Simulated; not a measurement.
Problem. The mean radii <r> (bohr) of the occupied orbitals of an atom or ion are listed with their occupations. Calculated with a radial shooting solver on a logarithmic mesh with Libxc functionals: Dirac Kohn-Sham, BLYP, spin-unpolarised, spherical densities, finite nucleus; Fermi nuclear charge, rms radius of each element as measured or else 0.836 A^(1/3) + 0.57 fm.

orbital  occ.      <r>
1s1/2       2  0.01434
2s1/2       2  0.05946
2p1/2       2  0.04832
2p3/2       4  0.05814
3s1/2       2   0.1547
3p1/2       2   0.1455
3p3/2       4   0.1632
3d3/2       4   0.1410
3d5/2       6   0.1463
4s1/2       2   0.3376
4p1/2       2   0.3365
4p3/2       4   0.3724
4d3/2       4   0.3710
4d5/2       6   0.3819
4f5/2       6   0.3761
4f7/2       8   0.3816
5s1/2       2   0.7147
5p1/2       2   0.7474
5p3/2       4   0.8274
5d3/2       4   0.9426
5d5/2       6   0.9717
6s1/2       2    1.572
6p1/2       2    1.742
6p3/2       3    1.934

Name the element and its charge. Open shells, if any, fill j = l - 1/2 first.

Solution. Z = 89, actinium, charge +4: Ac4+ in [Hg] 6p5. The 1s radius gives Z: for a bare nucleus <r> = (2 gamma + 1)/(2Z) with gamma = sqrt(1 - (Z/c)^2), 0.01416 bohr for Z = 89, and screening makes it slightly larger (0.01434 here). The occupations add up to 85, and the charge is Z minus that.

The run behind this took 0.19 s (wall time) on one thread (processor not recorded).
